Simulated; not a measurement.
`C[SiH2]C1C=N1` + `C[NH][GeH2][F]` → `C[SiH2][GeH2][F]` + `CNC1C=N1`  (formal exchange of groups at the Si–C bond)

Computed with an electronic-structure code on PBE0-D4/def2-TZVP structures; ΔE is electronic, products minus reactants. CCSD(T)/CBS adds triple-zeta CCSD(T) − MP2 to the extrapolated MP2 energy (def2 sets, frozen cores). Functionals use def2-TZVPP. For Ge outer-core shells are correlated without core-valence functions, which leaves a few kJ/mol of doubt a bond. Scalar relativity is left out up to krypton. One conformer a species, not always the lowest.

| level | ΔE (kJ/mol) |
| --- | --- |
| r2SCAN-D4 | 28.0 |
| CCSD/def2-TZVPP | 39.6 |
| CCSD(T)/def2-TZVPP | 39.7 |
| HF/def2-QZVPP | 40.9 |

Question: What does CCSD(T)/CBS give? (Best estimate.)

Answer: Computed: +39.9 kJ/mol. The listed levels differ from it by -11.9, -0.3, -0.2, 1.0 kJ/mol.

Largest T1 diagnostic among the species: 0.012.

From PBE to PBE0 (25 % exact exchange), in def2-TZVPP and without D4, ΔE moves by +3.6 kJ/mol.

CCSD(T)/CBS has its own doubt, a few kJ/mol and more with outer-core shells, so smaller differences from it don't rank the levels.

Wall-clock times of runs on species here (10 to 12 atoms): PBE0-D4/def2-TZVPP single point (4 runs), 2.4 to 3.3 s each; CCSD(T)/def2-TZVPP single point (4 runs), 2.3 to 2.9 min each. They ran on 4 threads of various Arm Neoverse processors. The hosts were shared with other jobs. The program was a development build.
